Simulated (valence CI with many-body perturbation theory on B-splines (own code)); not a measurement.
## Db41+: one-electron terms

Computed by relativistic CI+MBPT: four valence electrons over a frozen Dirac-Fock core [Kr] 4d10 4f14, a basis of 11 s, 11 p, 10 d, 8 f, 5 g, 2 h functions for each j, with the one-electron correlation potential Σ1, the two-electron term Σ2, the three-electron term Σ3, Breit, model QED; selected CI, second order for the rest, scaled by the run's own slope (own B-spline code, finite nucleus).

No measured spectrum was set against this ion. As an estimate, large intervals hold to a few tenths of a per cent, small ones and those within an open d or f shell to about a per cent. The list stops below the first excitations out of the core. The start configuration was taken from a lighter ion of the sequence.

These are the spectroscopic orbitals of the CI (the correlating ones are not listed), shaped by the core and the other valence electrons. h is the expectation value of the core's Dirac-Fock operator, without the valence repulsion; Σ1 is computed up to l = 3 at one energy for each symmetry, that of its lowest orbital but kept below the first core excitation, so for empty shells it is not the orbital's own correlation shift; Breit and QED include the response of the core.

```csv
Orbital,h (hartree),Σ1 (cm⁻¹),Breit (cm⁻¹),QED (cm⁻¹),⟨r⟩ (bohr)
5s1/2,-72.415,-27423,17908,13553,0.4809
6s1/2,-44.643,-9582,8232,6319,0.7812
7s1/2,-30.381,-4652,4403,3454,1.153
8s1/2,-22.031,-2674,2677,2109,1.595
9s1/2,-16.712,-1694,1752,1384,2.108
10s1/2,-13.113,-1145,1209,957,2.693
5p1/2,-68.825,-27893,27175,2462,0.4864
6p1/2,-42.805,-9789,12554,1149,0.7968
7p1/2,-29.323,-4845,6763,641,1.176
8p1/2,-21.367,-2812,4158,395,1.626
9p1/2,-16.268,-1793,2741,261,2.147
10p1/2,-12.802,-1219,1903,182,2.740
5p3/2,-62.145,-20198,11879,2663,0.5420
6p3/2,-39.54,-7835,5759,1302,0.8652
7p3/2,-27.463,-4050,3820,744,1.258
8p3/2,-20.205,-2410,2388,466,1.722
9p3/2,-15.493,-1562,1593,311,2.257
10p3/2,-12.259,-1074,1116,218,2.863
5d3/2,-56.667,-18407,9749,-451,0.5544
6d3/2,-36.676,-7604,4893,-218,0.8934
7d3/2,-25.78,-4074,2847,-124,1.301
8d3/2,-19.132,-2476,1807,-77.9,1.780
9d3/2,-14.767,-1628,1219,-52.1,2.330
5d5/2,-55.468,-16853,6444,60.2,0.5682
6d5/2,-36.064,-7080,3221,37.2,0.9099
7d5/2,-25.421,-3816,1922,23.9,1.321
8d5/2,-18.903,-2327,1218,16.1,1.802
9d5/2,-14.612,-1533,821,11.2,2.356
5f5/2,-48.814,-15112,3375,-514,0.5807
6f5/2,-32.637,-6671,1830,-271,0.9425
7f5/2,-23.41,-3681,1095,-161,1.373
8f5/2,-17.618,-2278,710,-104,1.875
5f7/2,-48.482,-14444,1702,-291,0.5859
6f7/2,-32.46,-6359,875,-152,0.9486
7f7/2,-23.302,-3503,519,-90.4,1.380
8f7/2,-17.547,-2166,331,-58.1,1.883
5g7/2,-42.268,,859,-130,0.5811
6g7/2,-29.376,,467,-93.3,0.9617
7g7/2,-21.506,,265,-62.4,1.412
5g9/2,-42.217,,46.0,-68.3,0.5827
6g9/2,-29.334,,-11.9,-53.0,0.9639
7g9/2,-21.477,,-19.4,-36.0,1.415
6h9/2,-28.163,,,,0.9119
6h11/2,-28.148,,,,0.9126
```

Among the shells of the start configuration 5s2 5p2, Σ1 is largest in size for 5p1/2, where it is 0.18 % of h.

Lowest root of each symmetry, sizes in configuration state functions:

| J | Parity | Roots | Reference | Variational | Second order | Change by selected CI (cm⁻¹) | Change by second order (cm⁻¹) |
| --- | --- | --- | --- | --- | --- | --- | --- |
| 0 | even | 2 | 46 | 4807 | 49309 | -5803 | -3 |
| 1 | even | 2 | 102 | 13326 | 133960 | -4625 | -9 |
| 2 | even | 2 | 148 | 13819 | 215191 | -4915 | -11 |
| 1 | odd | 2 | 126 | 14179 | 165243 | -5794 | -11 |
| 2 | odd | 3 | 164 | 22487 | 184899 | -4942 | -11 |

Run time: the calculation behind this took 1.7 min of wall time on one thread of Arm Neoverse V2. The host was shared with other jobs, which can slow a run.
